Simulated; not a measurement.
Results of a calculation; reference values are marked as such.
Task: These are the eigenvalues of the occupied orbitals of an atom or ion with whole-number occupations (hartree). Level of theory: Dirac Kohn-Sham, PBEsol, spin-unpolarised, spherical densities, finite nucleus; Fermi nuclear charge, rms radius of each element as measured or else 0.836 A^(1/3) + 0.57 fm (a radial shooting solver on a logarithmic mesh with Libxc functionals).

1s1/2: -4401.200

Which element is it, and in what charge state? The configuration may be excited. Open shells, if any, fill j = l - 1/2 first.

Result: Z = 89, actinium, charge +87: Ac87+ in [He]. The 1s level, -4401.2 hartree, gives Z - s = 93.8 by -(Z - s)^2/2, which with screening and relativity narrows Z to a few neighbours, and the depths must fix Z and the occupations together.

Time and hardware: the calculation behind this took 0.02 s of wall time on one thread of Arm Neoverse V2. The host was shared, so the time is rough.
